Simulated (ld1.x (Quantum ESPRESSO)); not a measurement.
Cutoff test, mercury, TM

```json
{
 "Element": "mercury (Hg)",
 "Generator": "ld1.x (Quantum ESPRESSO) 7.5",
 "Type": "norm-conserving Troullier–Martins (Kleinman–Bylander form)",
 "Functional": "LDA (PZ)",
 "Relativity": "fully relativistic",
 "Frozen core": "[Xe] 4f14 5d10",
 "Valence charge": "2",
 "Reference configuration": "6s2 6p0",
 "Partial waves": "6p (bound, empty): rc 2.45 bohr; 6s (bound): rc 2.00 bohr",
 "Local potential": "the s channel",
 "Core correction": "a·sin(br)/r model core, default radius (core density twice the valence density)"
}
```

Open shells are filled in proportion to 2j + 1 (rel_dist='average').

The pseudo-atom Hamiltonian at the reference potential is diagonalised in spherical Bessel functions j_l(qr) that vanish at 20 bohr, with q² up to the cutoff. All-electron valence levels (Ry): 6p1/2 -0.1289, 6p3/2 -0.0751, 6s -0.5252.

Task: How do the lowest levels (Ry) of each channel move with the cutoff, and are there ghosts?

Result:

```csv
cutoff (Ry),p1/2 #1,p1/2 #2,p3/2 #1,s #1,s #2,d #1,f #1,Σ f·Δε (mRy)
8,-0.1260,0.0500,-0.0742,-0.5163,0.0113,0.0685,0.1168,17.8
10,-0.1279,0.0498,-0.0743,-0.5176,0.0112,0.0684,0.1168,15.1
12,-0.1285,0.0498,-0.0744,-0.5178,0.0112,0.0684,0.1168,14.7
15,-0.1286,0.0498,-0.0747,-0.5193,0.0111,0.0684,0.1168,11.7
18,-0.1286,0.0498,-0.0749,-0.5226,0.0109,0.0684,0.1168,5.2
21,-0.1287,0.0498,-0.0750,-0.5240,0.0108,0.0684,0.1168,2.3
25,-0.1288,0.0497,-0.0750,-0.5246,0.0108,0.0684,0.1168,1.0
30,-0.1288,0.0497,-0.0750,-0.5247,0.0108,0.0684,0.1168,0.8
35,-0.1288,0.0497,-0.0750,-0.5248,0.0108,0.0684,0.1168,0.7
40,-0.1288,0.0497,-0.0750,-0.5250,0.0108,0.0684,0.1168,0.3
400,-0.1289,0.0497,-0.0750,-0.5252,0.0108,0.0684,0.1168,0.0
```

Result: no extra level below or beside the all-electron valence levels (p1/2, p3/2, s, d, f tested); 10 mRy is reached at 18 Ry and 1 mRy at 30 Ry.

Its largest configuration-test error is -441 meV.

Run time: the calculation behind this took 1.6 s on one thread (processor not recorded).
